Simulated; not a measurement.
Correlation energies of CH5FGeO, SMILES `FC[O][GeH3]` by basis set

```json
{"atom": "F1", "x (Å)": "-1.2525", "y (Å)": "0.3863", "z (Å)": "1.4289"}
{"atom": "C2", "x (Å)": "-0.0840", "y (Å)": "0.9703", "z (Å)": "0.9616"}
{"atom": "O3", "x (Å)": "0.0410", "y (Å)": "0.7987", "z (Å)": "-0.3836"}
{"atom": "Ge4", "x (Å)": "0.1464", "y (Å)": "-0.8707", "z (Å)": "-1.0467"}
{"atom": "H5", "x (Å)": "-0.1492", "y (Å)": "2.0410", "z (Å)": "1.1744"}
{"atom": "H6", "x (Å)": "0.7328", "y (Å)": "0.5026", "z (Å)": "1.5295"}
{"atom": "H7", "x (Å)": "-1.2628", "y (Å)": "-1.4591", "z (Å)": "-1.1777"}
{"atom": "H8", "x (Å)": "0.8151", "y (Å)": "-0.6771", "z (Å)": "-2.4099"}
{"atom": "H9", "x (Å)": "1.0134", "y (Å)": "-1.6920", "z (Å)": "-0.0764"}
```

Charge 0, multiplicity 1. Correlated methods include outer-core shells of Ge, which these sets cover unevenly. Scalar relativity is left out up to krypton. The structure was optimised at the PBE0-D4/def2-TZVP level. It is one conformer, not always the lowest. Frozen core, restricted reference.

| basis | HF (Eh) | MP2 corr. | CCSD corr. | (T) | CCSD(T) total |
| --- | --- | --- | --- | --- | --- |
| def2-SVP | -2290.01757 | -0.74058 | -0.76796 | -0.01796 | -2290.80349 |
| def2-TZVPP | ? | ? | -0.94019 | ? | ? |
| def2-QZVPP | -2290.60012 | ? | – | – | – |

Q: Fill in the withheld values. (Best estimate.)

A: The calculation gave: def2-TZVPP HF (Eh): -2290.54776; def2-TZVPP MP2 corr.: -0.91785; def2-TZVPP (T): -0.03192; def2-TZVPP CCSD(T) total: -2291.51987; def2-QZVPP MP2 corr.: -1.23594.

Wall times of runs on this molecule (9 atoms): PBE0-D4/def2-SVP single point, 0.85 s; PBE0-D4/def2-TZVPP single point, 2.2 s; PBE0-D4/def2-QZVPP single point, 4.8 s; MP2/def2-QZVPP single point, 13 s; CCSD(T)/def2-TZVPP single point, 71 s; PBE0-D4/def2-TZVP vibrational analysis, 74 s. They ran on 4 threads of AMD EPYC 7B13. The hosts were shared, and the program was a development build.
